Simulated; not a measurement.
Species: HSeO, charge 0, doublet. HSeO (SMILES [O][SeH], doublet).
B3LYP-D3(BJ)/def2-TZVP minimum from the program:
```xyz
3

Se    -0.2157     0.0706     0.2048
H     -1.3302     0.1492    -0.8021
O      1.0829    -0.3188    -0.7703
```
Charge 0, spin multiplicity 2.

Property: atomisation energy (electronic, to ground-state atoms), in kcal/mol. Radicals and triplets start from unrestricted determinants; spin-orbit coupling is neglected. Cores are frozen in correlated methods (noble-gas shells, and filled d and f shells in the p block). No relativity. CBS(X,Y): correlation extrapolated as X^-3, Hartree-Fock from the larger set (Q,5: extrapolated as (X+1)exp(-9√X)). A bracket is a step between two methods taken in the basis named. Double hybrids freeze cores in their MP2 part. For partners of very few electrons the exact lower level stands in for a higher one. The UHF reference of HSeO ([O][SeH], doublet) is spin-contaminated (<S^2> up to 0.03 over the pure value in the sets run).

CCSD(T)/CBS(cc-pVQZ,cc-pV5Z) + [CCSDT(Q) - CCSD(T)]/cc-pVTZ + [CCSDTQ - CCSDT(Q)]/cc-pVDZ gives 164.9 kcal/mol.

### Question
How far off this value is PBE/def2-TZVPD, in which direction, and which of these levels come nearer: r2SCAN/def2-TZVPD, B3LYP/def2-TZVPD, PBE0/def2-TZVPD, B2PLYP/def2-TZVPD, CCSD(T)/CBS(cc-pVQZ,cc-pV5Z)?

### Answer
PBE gives 178.9 kcal/mol, 14.0 kcal/mol above it. Differences of the others: r2SCAN/def2-TZVPD 4.6; B3LYP/def2-TZVPD 0.1; PBE0/def2-TZVPD -2.0; B2PLYP/def2-TZVPD -3.1; CCSD(T)/CBS(cc-pVQZ,cc-pV5Z) -1.1 kcal/mol. Nearer than PBE: r2SCAN/def2-TZVPD, B3LYP/def2-TZVPD, PBE0/def2-TZVPD, B2PLYP/def2-TZVPD, CCSD(T)/CBS(cc-pVQZ,cc-pV5Z).
